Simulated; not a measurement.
AgCl, singlet, geometry from GFN2-xTB (such geometries of metal compounds can be far from the true shape) (core potentials on Ag), with bond 1-2 at 1.5 times its length.

Here is a job for the program.
Input:
```yaml
crystal:
  periodic: [false, false, false]
  atoms:
    - {symbol: Ag, position_ang: [0.00000000, 0.00000000, -1.69266109]}
    - {symbol: Cl, position_ang: [0.00000000, 0.00000000, 1.62357288]}
basis:
  gaussian:
    orbitals: def2-SVP
hamiltonian:
  xc: pbe0
```

### Question
Estimate the total energy that PBE0/def2-SVP returns for this input.

### Answer
-606.8161 Eh

### Question
Estimate the number of basis functions that PBE0/def2-SVP returns for this input.

### Answer
49
